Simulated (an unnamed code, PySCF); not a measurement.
In(F)2(Cl)(HOMe) (CH₄ClF₂InO), SMILES CO.[F][In]([F])[Cl] (of its parts, which are bonded in the computed structure), neutral, multiplicity 1. Atoms are numbered in the order given.

```xyz
10

In     0.1378     0.1065     0.3016
F     -0.2409     2.0254     0.3463
F      2.0057    -0.3210    -0.1818
Cl    -1.2112    -1.4326     1.3871
C     -0.3406     1.1664    -2.7021
O      0.0733     0.0230    -1.9532
H      0.0350     2.0961    -2.2506
H     -1.4372     1.1822    -2.6863
H     -0.0013     1.0706    -3.7433
H      1.0367    -0.1121    -2.0206
```

The structure is a stationary point at PBE0-D3(BJ)/def2-SVP. The structure was generated by enumeration; whether it is a known compound was not checked. The def2 effective core potentials stand for the cores of In; spin–orbit coupling is left out.

Two levels are set side by side: PBE-D3(BJ)/def2-SVP (unnamed code) and PBE0-D3(BJ)/def2-SVP (unnamed code). Each level has its own optimised geometry; the coordinates shown are those of the second. Frequencies come from the Hessian of PySCF at each geometry. Differences are taken from unrounded values.

```
quantity                            PBE0-D3(BJ)
----------------------------------  -----------
mean bond length (Å)                      1.578
bond In1–F2 (Å)                           1.956
bond In1–F3 (Å)                           1.976
bond In1–Cl4 (Å)                          2.317
bond In1–O6 (Å)                           2.257
bond C5–O6 (Å)                            1.428
bond C5–H7 (Å)                            1.100
bond C5–H8 (Å)                            1.097
bond C5–H9 (Å)                            1.099
bond O6–H10 (Å)                           0.975
highest harmonic wavenumber (cm⁻¹)         3713
mean harmonic wavenumber (cm⁻¹)            1079
zero-point energy (kcal/mol)              37.03
```

Problem. What does PBE-D3(BJ) give, and how far is it from PBE0-D3(BJ)? (An estimate is asked for; the answer gives what the named calculation found.)

Solution. 
| quantity | PBE-D3(BJ) | PBE-D3(BJ) minus PBE0-D3(BJ) |
|---|---|---|
| mean bond length (Å) | 1.598 | 0.020 |
| bond In1–F2 (Å) | 1.978 | 0.022 |
| bond In1–F3 (Å) | 2.012 | 0.035 |
| bond In1–Cl4 (Å) | 2.335 | 0.019 |
| bond In1–O6 (Å) | 2.297 | 0.040 |
| bond C5–O6 (Å) | 1.445 | 0.017 |
| bond C5–H7 (Å) | 1.109 | 0.009 |
| bond C5–H8 (Å) | 1.106 | 0.009 |
| bond C5–H9 (Å) | 1.108 | 0.009 |
| bond O6–H10 (Å) | 0.995 | 0.019 |
| highest harmonic wavenumber (cm⁻¹) | 3404 | -309 |
| mean harmonic wavenumber (cm⁻¹) | 1040 | -39 |
| zero-point energy (kcal/mol) | 35.69 | -1.34 |

Exact exchange shortens and stiffens bonds; PBE has none. Differences between two approximate levels are no errors against the true value.
